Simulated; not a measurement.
Reactions of `Cl[SiH2][SeH]`.

Isolated molecules relaxed with PBE0-D4/def2-TZVP; ΔE leaves out vibrations. CBS: MP2 limit from def2 TZ/QZ plus the TZ coupled-cluster correction, frozen cores. This one scheme is used for every species. Open shells (•) are unrestricted, without spin–orbit coupling. def2 core potentials past Kr. For Sb, Se outer-core shells are correlated without core-valence functions, which leaves a few kJ/mol of doubt a bond. Scalar relativity is left out up to krypton. Each species was taken in one conformer, which may not be the lowest.

Problem. Order these by ΔE at CCSD(T)/CBS, lowest first. (Best estimate.)
A. `Cl[SiH2][SeH]` + `C[O][SbH][SiH3]` → `CO[SiH2][SeH]` + `[SiH3][SbH][Cl]`
B. `Cl[SiH2][SeH]` + `C=CCN` → `C=CCN[SiH2]Cl` + H₂Se
C. `Cl[SiH2][SeH]` + `C=NC` → `C/N=C/[SeH]` + `[SiH3]Cl`
D. `Cl[SiH2][SeH]` + `O[SiH](O)F` → `O[SiH](F)O[SiH2]Cl` + H₂Se
E. `Cl[SiH2][SeH]` + `CC(F)(F)CC(F)F` → `C[Se][SiH2]Cl` + `FC(F)CC(F)F`
F. `Cl[SiH2][SeH]` + `CO[SiH3]` → `CO[SiH2][SiH2]Cl` + H₂Se
G. `Cl[SiH2][SeH]` + `F[C](F)F`• → `Cl[SiH][SeH]`• + trifluoromethane
H. `Cl[SiH2][SeH]` + H–F → `F[SiH2][SeH]` + HCl

Solution. G (-20.5 kcal/mol), A (-16.8 kcal/mol), D (-14.8 kcal/mol), H (-9.8 kcal/mol), B (-3.6 kcal/mol), E (+5.7 kcal/mol), F (+15.8 kcal/mol), C (+21.1 kcal/mol).

Largest T1 diagnostic: 0.014, for `F[C](F)F`•.

Wall times of runs on species here: PBE0-D4/def2-TZVP vibrational analysis (21 runs), 1.2 s to 3.4 min each. They ran on 2 to 4 threads of various AMD EPYC and Arm Neoverse processors (where recorded), plus one NVIDIA H100 GPU for one of the runs. Some shared hosts and GPUs; development build.
